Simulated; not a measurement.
Which method gave which barrier?

Saddle point of C₂H₉BrSi, singlet (C₂H₈Si (C[SiH2]C) + HBr → C₂H₇BrSi (C[SiH](C)Br) + H₂; bonds formed: Si1–Br7, H2–H6; bonds broken: Si1–H2, H6–Br7), PBE0-D4/def2-TZVP structure:

```csv
atom,x (Å),y (Å),z (Å)
Si1,0.1761,0.1053,-0.4623
H2,1.5965,-0.4080,0.4517
C3,-0.9407,1.1739,0.5550
C4,-0.2893,-1.6929,-0.1986
H5,0.3124,0.2699,-1.9203
H6,1.8590,0.3833,0.2347
Br7,1.9791,2.1872,-0.4906
H8,-1.0717,2.1466,0.0826
H9,-1.9066,0.6797,0.6927
H10,-0.4948,1.3451,1.5373
H11,-0.3822,-1.9548,0.8584
H12,-1.2627,-1.8605,-0.6746
H13,0.4249,-2.3749,-0.6658
```

Basis: def2-TZVPP, with def2-QZVPP for the basis limit; cores frozen in the correlated methods. Filled d shells of the heavier atoms are correlated. The def2 sets are not built for correlating such inner shells, so the correlated values are less sure here. B3LYP uses VWN-RPA correlation. Extrapolation: Hartree–Fock as exp(−7.88 √X), correlation as X^−2.97. Four methods, as single points on the PBE0-D4 structures, gave these electronic barriers from the start structure: 0.994, 1.423, 1.547, 1.933 eV.

Q: The methods were, in alphabetical order, B3LYP-D4, BHLYP-D4, HF, SPW92. Which gave which? (A judgement: the text doesn't fix the answer.)

A: Computed: SPW92 0.994; B3LYP-D4 1.423; BHLYP-D4 1.547; HF 1.933 eV. For comparison, CCSD(T) at an estimated basis limit (MP2 extrapolated from triple and quadruple zeta, plus CCSD(T) − MP2 in triple zeta) gives 1.456 eV.

T1 diagnostic: at most 0.010.

For scale, one of the runs: CCSD(T)/def2-TZVPP, 278 basis functions, launched by `dft run in.yaml --threads 8 --pin off --events-out ev --progress --plain --max-ram 19148MiB`. Time: 2.7 min of wall clock on 8 CPU threads of an Arm Neoverse V2; the host was shared. Peak host memory: 7.8 GiB.
